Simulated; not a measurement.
hydrogen cyanide (CHN), singlet, geometry from GFN2-xTB.

The program was given this input:
Input:
```yaml
crystal:
  periodic: [false, false, false]
  atoms:
    - {symbol: C, position_ang: [-0.00000000, -0.00000000, -0.49321914]}
    - {symbol: N, position_ang: [0.00000000, 0.00000000, 0.64442884]}
    - {symbol: H, position_ang: [-0.00000000, -0.00000000, -1.55168705]}
basis:
  gaussian:
    orbitals: pcseg-0.json
magnetization: {spin_polarized: false}
correlation: {method: mp2}
```
The basis file holds pcseg-0 in the JSON format of the Basis Set Exchange.

Question: Give the number of basis functions at the level MP2/pcseg-0.

Answer: 20

Question: What total energy does MP2/pcseg-0 give?

Answer: -92.8153 Eh

Question: Predict the MP2 correlation energy from MP2/pcseg-0.

Answer: -0.2099 Eh
